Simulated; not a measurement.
Values are calculated unless marked as measured or tabulated.
The boron ion B3+, 2 electrons, occupied as 2s2 (not the ground configuration).

Level of theory: Dirac Kohn-Sham, SOGGA, spin-unpolarised, spherical densities, point nucleus (a radial shooting solver on a logarithmic mesh with Libxc functionals).

Energy parts (eV):
total: -151.819
kinetic: 150.996
electron-nucleus: -320.769
Hartree: 39.099
exchange-correlation: -21.144

Orbitals (lengths in bohr, moments of r in powers of bohr):
| orbital | occ. | eigenvalue (eV) | <1/r> | <r^4> |
|---|---|---|---|---|
| 2s1/2 | 2 | -59.4567 | 1.179 | 5.719 |

The highest occupied level is 2s1/2 at -59.457 eV. The density falls to 0.001 e/bohr^3 at r = 2.61 bohr. Summed over all electrons, <r^2> = 3.698 bohr^2, which gives a Langevin (diamagnetic) susceptibility term of -2.93 x 10^-6 cm^3/mol.

Cost: the calculation behind this needed 0.02 s (wall time) on one thread (processor not recorded).
